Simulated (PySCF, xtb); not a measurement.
B(H)2(OH)(MeCN) (C₂H₆BNO), SMILES OB.N#CC (of its parts, which are bonded in the computed structure), neutral, multiplicity 1.

GFN2-xTB in xtb at its own geometry gives an orbital gap of 3.24 eV and a dipole moment of 6.88 D.

The structure is a stationary point at B3LYP-D3(BJ)/def2-SVP. The structure was generated by enumeration; whether it is a known compound was not checked.

### Question
What does ωB97X/def2-TZVP (PySCF) give? (The exact figures need the calculation; the answer reports its results.)

### Answer
gap 11.44 eV (levels -9.60 and 1.84 eV), dipole 7.65 D.
